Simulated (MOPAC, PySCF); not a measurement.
[Mo(F)5(CH3)], neutral singlet in the gas phase. 

Cartesian coordinates (Å):
```xyz
10

Mo    -0.1652     0.2768    -0.6398
F     -0.7131     1.7186    -1.6687
F      0.5079     1.3856     0.6882
F     -1.7757     0.5718     0.2431
F      1.3155    -0.7171    -0.1110
F      0.3714    -0.3045    -2.3207
C     -1.0978    -1.6531    -0.5789
H     -2.0448    -1.5329    -1.1435
H     -1.3083    -1.8836     0.4832
H     -0.4227    -2.3920    -1.0448
```
Charge 0, spin multiplicity 1.

All levels are single points at this geometry (BP86-D3(BJ)/def2-SVP); Pople sets use spherical d functions. Orbital energies aren't observables, and empty levels follow the basis.

B3LYP/6-31G* (LANL2DZ on Mo) in PySCF gives dipole (D) = 2.47.

Problem. Estimate the dipole (D) from each of these levels: B3LYP-D3(BJ)/def2-TZVP in PySCF; TPSSh-D3(BJ)/def2-TZVP in PySCF; B3LYP/6-311+G** (LANL2DZ on Mo) in PySCF; B3LYP/LANL2DZ in PySCF; BP86/6-31G* (LANL2DZ on Mo) in PySCF; M06-2X/6-31G* (LANL2DZ on Mo) in PySCF; HF/6-31G* (LANL2DZ on Mo) in PySCF; PM7 in MOPAC.

Solution. 
| level | dipole (D) |
|---|---|
| B3LYP-D3(BJ)/def2-TZVP in PySCF | 2.59 |
| TPSSh-D3(BJ)/def2-TZVP in PySCF | 2.39 |
| B3LYP/6-311+G** (LANL2DZ on Mo) in PySCF | 3.00 |
| B3LYP/LANL2DZ in PySCF | 3.12 |
| BP86/6-31G* (LANL2DZ on Mo) in PySCF | 1.99 |
| M06-2X/6-31G* (LANL2DZ on Mo) in PySCF | 2.98 |
| HF/6-31G* (LANL2DZ on Mo) in PySCF | 4.37 |
| PM7 in MOPAC | 3.44 |
